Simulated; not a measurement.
The numbers below are computed, except where a source is named.
Problem. The mean radii <r> (bohr) of the occupied orbitals of an atom or ion are listed with their occupations. Code: a radial shooting solver on a logarithmic mesh with Libxc functionals. Model: scalar-relativistic Kohn-Sham, BLYP, spin-polarised, spherical densities, finite nucleus; Fermi nuclear charge, rms radius of each element as measured or else 0.836 A^(1/3) + 0.57 fm.

orbital  occ.      <r>
1s down     1  0.01388
1s up       1  0.01388
2s up       1  0.05827
2s down     1  0.05827
2p up       3  0.05412
2p down     3  0.05412
3s up       1   0.1503
3s down     1   0.1503
3p up       3   0.1543
3p down     3   0.1543
3d up       5   0.1402
3d down     5   0.1402
4s up       1   0.3260
4s down     1   0.3260
4p up       3   0.3506
4p down     3   0.3506
4d up       5   0.3643
4d down     5   0.3643
4f up       7   0.3623
4f down     7   0.3622
5s up       1   0.6824
5s down     1   0.6818
5p up       3   0.7684
5p down     3   0.7674
5d up       5   0.9075
5d down     5   0.9061
6s up       1    1.501
6s down     1    1.505
6p up       3    1.823
6p down     3    1.833
5f up       2    1.486

Name the element and its charge. Open shells, if any, are filled with parallel spins first.

Solution. Z = 91, protactinium, charge +3: Pa3+ in [Rn] 5f2. The 1s radius gives Z: for a bare nucleus <r> = (2 gamma + 1)/(2Z) with gamma = sqrt(1 - (Z/c)^2), 0.01371 bohr for Z = 91, and screening makes it slightly larger (0.01388 here). The occupations add up to 88, and the charge is Z minus that.

Run time: the run behind this took 0.32 s of wall time on one thread (processor not recorded).
